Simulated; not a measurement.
Results of a calculation; reference values are marked as such.
All-electron atom: Th in [Rn] 6d2 7s2. Code: a radial shooting solver on a logarithmic mesh with Libxc functionals. Model: scalar-relativistic Kohn-Sham, r2SCAN, spin-polarised, spherical densities, finite nucleus; open shells are filled with parallel spins first (spin-orbit coupling, left out, can overturn this in heavy ions); meta-GGA in the generalised Kohn-Sham scheme; Fermi nuclear charge, rms radius 5.7848 fm.

Normalised radial functions P(r) = r R(r), r in bohr:

```
   r/bohr * 6d up (the largest magnitude, 0.606, reaches the edge; | marks zero)
0.0009044                             *
 0.001246                             *
 0.001729                             *
 0.002381                             *
 0.003279                             *
 0.004516                             *
 0.006219                             *
 0.008564                             *
  0.01189                             *
  0.01637                             *
  0.02255                             |*
  0.03105                             | *
  0.04276                             |  *
  0.05888                             |    *
  0.08109                             |     *
   0.1126                             |    *
    0.155                             |*
   0.2135                       *     |
    0.294                     *       |
   0.4049                           * |
   0.5575                             |        *
    0.774                             |            *
    1.066                             |  *
    1.468               *             |
    2.021   *                         |
    2.784  *                          |
    3.834         *                   |
    5.322                  *          |
    7.329                         *   |
    10.09                            *|
     13.9                             *
```

6d up: eigenvalue -3.568 eV, 3 radial nodes at r = 0.160, 0.430, 1.13 bohr, <r> = 3.08 bohr, 90 % of the charge inside 4.76 bohr.

Time and hardware: the run behind this took 0.26 s of wall time on one thread (processor not recorded).
